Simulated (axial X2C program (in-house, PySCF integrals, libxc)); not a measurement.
# Curves of HMtH from open-shell CI on d7 s0 p(π)0

Calculated with an axial X2C code built on PySCF integrals: two-component X2C with atomic mean-field Coulomb and Gaunt terms, basis H dyall-v3z, Mt dyall-v3z (cores contracted in-house). Orbitals come from Hartree–Fock averaged over the configuration Mt d7 s0 p(π)0; CI then distributes these electrons over the d, s, p(π) shells of Mt.

Scan along the symmetric stretch (R is each bond); masses H 1.008 u, Mt 278 u (mass number), H 1.008 u. Energies in cm⁻¹ from the lowest point; levels are followed by energy order within each Ω. Lowest level at 1.717 Å: 100% d7.

```
R (Å)  (1)Ω=5/2  (1)Ω=3/2  (1)Ω=7/2  (1)Ω=1/2  (2)Ω=3/2
1.597      2276      2478      4365      4965      5485
1.657       458       890      2387      3076      3585
1.717         0       621      1796      2538      3058
1.786       775      1566      2445      3208      3763
1.854      2572      3484      4140      4881      5487
1.932      5559      6600      7025      7819      8521
2.026     10001     11117     11363     12121     12953
```

(1) Fit the curves (1)Ω=5/2, (1)Ω=7/2 near their minima.

The 5 lowest curves are shown; the next is (1)Ω=9/2, from 5488 cm⁻¹.

Dynamic correlation is missing, so gaps between terms are too wide and other configurations may lie lower; the lowest level listed is that of this model, not necessarily the ground state. For d shells the ligand-field splittings (σ, π, δ) and their order can be off by a thousand cm⁻¹ or more. At most 4 roots were kept for each Ω > 0 (twice that for Ω = 0) within 3.2 eV of the lowest, so higher up levels can be missing between those listed; levels with Ω > 0 are doubly degenerate and listed once, Ω = 0 levels singly. Some active spinors are only partly of the character that their shell is named for, so the shell names and counts are nominal. States that fill the shells left empty in the average are placed too high. The molecule was held linear; bending was not examined.

Results:

(1) From the open-shell CI curves, Te from the lowest:

| level | Te (cm⁻¹) | Re (Å) | ωe (cm⁻¹) |
| --- | --- | --- | --- |
| (1)Ω=5/2 | 0 | 1.710 | 2244.5 |
| (1)Ω=7/2 | 1802 | 1.717 | 2238.9 |

Without dynamic correlation distances can be off by several hundredths of an Å (long for ionic bonds, short for multiple bonds) and the wavenumbers are rough.

Run times: 9 timed runs behind this (inputs of 3 atoms) needed 3.4 to 52 s of wall time each (median 3.9 s), on one thread of Arm Neoverse V1. The hosts were shared with other jobs.
